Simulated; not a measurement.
Saddle point of CH₇FOSi, singlet (SiH₃F ([F][SiH3]) + CH₄O ([CH3][OH]) → CH₆OSi ([CH3][O][SiH3]) + HF; bonds formed: Si1–O7, F2–H6; bonds broken: Si1–F2, H6–O7), PBE0-D4/def2-TZVP structure:

Si1  (-0.359, 1.079, -0.672)
F2  (-1.390, -0.368, -1.553)
H3  (0.538, 1.018, -1.849)
H4  (-1.592, 1.889, -0.733)
H5  (0.489, 1.824, 0.328)
H6  (-0.951, -0.843, -0.470)
O7  (-0.428, -0.381, 0.383)
C8  (0.711, -0.952, 1.016)
H9  (0.367, -1.687, 1.743)
H10  (1.364, -1.427, 0.282)
H11  (1.251, -0.153, 1.524)
(Å)

Energies are electronic, without zero-point energy. Barriers and step energies count from the start structure reached by relaxing down the imaginary mode; all methods use the PBE0-D4 structures, on which another method's saddle can fall below an end. Computed with an electronic-structure code (basis: def2-TZVPP, with def2-QZVPP for the basis limit); correlated methods freeze the cores. B3LYP uses VWN-RPA correlation. Extrapolation: Hartree–Fock as exp(−7.88 √X), correlation as X^−2.97.

| method | barrier (eV) | step energy (eV) |
| --- | --- | --- |
| SPW92 | ? | 0.080 |
| PBE-D4 | 0.961 | 0.178 |
| BLYP-D4 | 1.114 | 0.193 |
| r2SCAN-D4 | 1.070 | 0.227 |
| B97M-V | 1.244 | 0.291 |
| PBE0-D4 | 1.083 | 0.178 |
| B3LYP-D4 | 1.189 | 0.195 |
| r2SCAN0-D4 | 1.145 | 0.213 |
| BHLYP-D4 | 1.327 | 0.215 |
| CAM-B3LYP-D4 | 1.153 | 0.197 |
| wB97X-V | 1.168 | 0.228 |
| wB97M-V | ? | 0.237 |
| B2PLYP | 1.215 | 0.203 |
| PBE-QIDH | 1.150 | 0.174 |
| RPA on PBE | 1.226 | 0.219 |
| HF | 1.780 | 0.303 |
| MP2 | ? | 0.160 |
| CCSD | 1.311 | 0.210 |
| CCSD(T) | 1.218 | 0.191 |

Task: Fill in the withheld barriers. (Judge from chemistry; the value comes from the calculation.)

Result: By the calculation: wB97M-V 1.141; SPW92 0.582; MP2 1.157 eV. Each is the energy of the saddle less that of the start structure, by the same method.

For comparison, the barrier by CCSD(T) at an estimated basis limit (MP2 extrapolated from triple and quadruple zeta, plus CCSD(T) − MP2 in triple zeta) is 1.205 eV.

T1 diagnostic: at most 0.012.

The step is the kind of ligand exchange by which a precursor binds to a hydroxyl group, or is hydrolysed, in atomic layer deposition of oxides.

Labels in which every atom is bracketed show which atoms are joined, not bond orders.

For scale, one of the runs: CCSD(T)/def2-TZVPP, 233 basis functions (an equivalent command: `dft run in.yaml --threads 4`). Time: 52 s of wall clock on 4 CPU threads; the host was shared. Peak host memory: 4.3 GiB.
